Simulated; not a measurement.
Molecule: CH9N3Si, charge 0, multiplicity 1. 
Geometry from a B3LYP-D3(BJ)/def2-TZVP optimisation:
```xyz
14

Si    -0.0256     0.0040     0.0062
C      1.7285    -0.4524    -0.4638
N     -0.3742    -0.9184     1.4226
N     -0.9506    -0.1876    -1.4382
N     -0.3696     1.6165     0.4874
H      2.0719     0.1462    -1.3094
H      2.4105    -0.2831     0.3714
H      1.8104    -1.5053    -0.7493
H     -1.2672    -0.8307     1.8825
H     -0.0002    -1.8475     1.5325
H     -1.9374     0.0191    -1.4442
H     -0.7306    -0.9215    -2.0926
H     -0.0948     1.9508     1.3963
H     -0.4151     2.3569    -0.1931
```

Quantity: atomisation energy (electronic, to ground-state atoms); the coupled-cluster value holds the core correlation from cc-pwCVTZ, in kcal/mol. Correlated levels leave the core frozen unless marked. Open shells are spin-unrestricted. Spin-orbit coupling is left out. No relativistic terms. CBS marks a two-point X^-3 extrapolation of the correlation energy; Hartree-Fock from the larger set. [CCSD(T)-MP2]/basis is that difference in the basis named.

Level to compare with: RI-MP2/CBS(cc-pV(T+d)Z,cc-pV(Q+d)Z)+[CCSD(T)-MP2]/cc-pV(T+d)Z plus the core term, 1228.0 kcal/mol. It is a level with limits of its own, and the differences hold the functionals' basis error too.

Q: Rank these functionals by how close they come to RI-MP2/CBS(cc-pV(T+d)Z,cc-pV(Q+d)Z)+[CCSD(T)-MP2]/cc-pV(T+d)Z, closest first: r2SCANh/def2-TZVPD; B97M-V/def2-TZVPD; revPBE/def2-TZVPD; B3LYP/def2-TZVPD.

A: B97M-V/def2-TZVPD (meta-GGA with VV10, 1219.4 kcal/mol, difference -8.6), B3LYP/def2-TZVPD (global hybrid, 1215.2 kcal/mol, difference -12.8), r2SCANh/def2-TZVPD (hybrid meta-GGA, 1204.9 kcal/mol, difference -23.1), revPBE/def2-TZVPD (GGA, 1189.2 kcal/mol, difference -38.8)
